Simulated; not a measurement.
HGa, SMILES `[GaH]` (charge 0, multiplicity 3), an excited triplet; the ground state of GaH is a singlet.

Cartesian coordinates (Å):
SMILES: [GaH]
```xyz
2

Ga     0.8124     0.0000     0.0000
H     -0.8124     0.0000     0.0000
```
Charge 0, spin multiplicity 3.

Question: Give the CASSCF energy and the corrected energy for the program with frozen-core fic-MRCISD+Q@CASSCF(2e,2o)/cc-pVTZ // B3LYP-D3(BJ)/def2-TZVP.

Answer: 
The CASSCF energy is -1923.7825 Ha (a triplet in this active space is a single configuration, with natural occupations 1.00, 1.00). The corrected energy comes out as -1923.9156 Ha and the weight of the reference comes out as 0.936.
